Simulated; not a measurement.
Program: an electronic-structure code.

Input:

```yaml
crystal:
  periodic: [false, false, false]
  atoms:
    - { symbol: F, position_ang: [-1.519234, 1.323432, 0.418165] }
    - { symbol: Si, position_ang: [0.105073, 1.390102, 0.33501] }
    - { symbol: S, position_ang: [0.935213, -0.431967, 1.075181] }
    - { symbol: Al, position_ang: [0.032192, -1.837052, -0.356471] }
    - { symbol: H, position_ang: [0.456469, 1.629027, -1.08874] }
    - { symbol: H, position_ang: [0.577154, 2.484929, 1.219274] }
    - { symbol: H, position_ang: [-0.75259, -1.243004, -1.59552] }
    - { symbol: H, position_ang: [0.257824, -3.372666, -0.062699] }
basis:
  gaussian: { orbitals: def2-SVP }
hamiltonian:
  xc: r2scan
neb:
  order_check: false
  images: 5
  f_tol: 0.03
  max_iterations: 8
  initial_path: linear
  final_atoms:
    - { symbol: F, position_ang: [-1.51925, 1.33067769, 0.41428873] }
    - { symbol: Si, position_ang: [0.10553993, 1.39021358, 0.33474339] }
    - { symbol: S, position_ang: [0.92570847, -0.43315053, 1.08232908] }
    - { symbol: Al, position_ang: [0.03029804, -1.83817345, -0.35540444] }
    - { symbol: H, position_ang: [0.46197001, 1.62479344, -1.08855397] }
    - { symbol: H, position_ang: [0.5793225, 2.48555961, 1.21785012] }
    - { symbol: H, position_ang: [0.24640227, -3.37391685, -0.05621633] }
    - { symbol: H, position_ang: [-0.73789022, -1.24320248, -1.60483658] }
  n_images: 5
```

Run as:

```bash
$ dft run input.yaml --threads 2 --pin off --max-ram 3072MiB --backend cpu --events-out ev --progress --plain --runs-dir out
```

**Question.** What happens when this is run?

**Answer.** The input was rejected before any iteration.

```
Error: YAML parse error: error: line 31 column 3: unknown field `n_images`, expected one of images, spring, climbing, order_check, relax_end_points, f_tol, exx_force_gate, max_iterations, max_displacement, density_extrapolation, optimiser, initial_path, freeze_fraction, magnetization_jump, magnetization_bend, levels_near_fermi, parallel_images, constraints, final_atoms
  --> <input>:31:3
   |
29 |     - { symbol: H, position_ang: [0.24640227, -3.37391685, -0.05621…
30 |     - { symbol: H, position_ang: [-0.73789022, -1.24320248, -1.6048…
31 |   n_images: 5
   |   ^ unknown field `n_images`, expected one of images, spring, climbing, order_check, relax_end_points, f_tol, exx_force_gate, max_iterations, max_displacement, density_extrapolation, optimiser, initial_path, freeze_fraction, magnetization_jump, magnetization_bend, levels_near_fermi, parallel_images, constraints, final_atoms
```

The r2SCAN/def2-SVP path search behind this (8 atoms in its input) lasted 0.02 s of wall time on 2 threads of Intel Xeon Platinum 8488C (Sapphire Rapids). The host was shared, and the program was a development build.
